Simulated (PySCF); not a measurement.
Constitutional and geometric isomers with formula CH3B3. Gas-phase values, no solvent. One relaxed conformer stands for each flexible species; it need not be the lowest. Strings in code marks are SMILES. All members: neutral, multiplicity 1. Level: PBE0-D3(BJ)/def2-TZVP (PySCF), beside PBE-D3(BJ)/def2-TZVP // PBE0-D3(BJ)/def2-TZVP (PySCF) at the same geometries. Delta-SCF ions had no search for a lower state.  The removal energy is E(N − 1 electrons) − E(N electrons) at the parent's geometry.

| species | vertical ionisation energy (Delta-SCF), PBE (eV) | vertical ionisation energy (Delta-SCF), PBE0-D3(BJ) (eV) |
|---|---|---|
| `B1B2CB12` | 8.95 | 8.90 |
| `CB1B=B1` | 9.34 | 9.29 |
| `B=C=BB` (C–B–B–H torsion 46°) | 9.62 | 9.48 |
| `BC1=BB1` (H–B–C–B torsion 0°) | 9.96 | withheld |
| `B1B2BC12` | 10.06 | 10.17 |
| `BB1B=C1` (H–B–B–C torsion 91°) | 10.19 | 10.30 |

**Question.** Fit y = a + b·x, y being the vertical ionisation energy (Delta-SCF) at the first level, to the 5 complete rows by least squares, with x = the PBE value in eV. Give a, b and the rms residual, and predict the withheld value.

**Answer.** Means of the 5 rows: x̄ = 9.632, ȳ = 9.628 eV. Σ(x − x̄)² = 1.0451 and Σ(x − x̄)(y − ȳ) = 1.2039, so b = 1.152 and a = ȳ − b·x̄ = -1.468 eV. The rms residual is 0.070 eV. At x = 9.96 the line gives 10.01 eV. The run for `BC1=BB1` (H–B–C–B torsion 0°) gave 10.09 eV, so the line is off by 0.08 eV, within twice the rms residual.

Codes: PySCF.
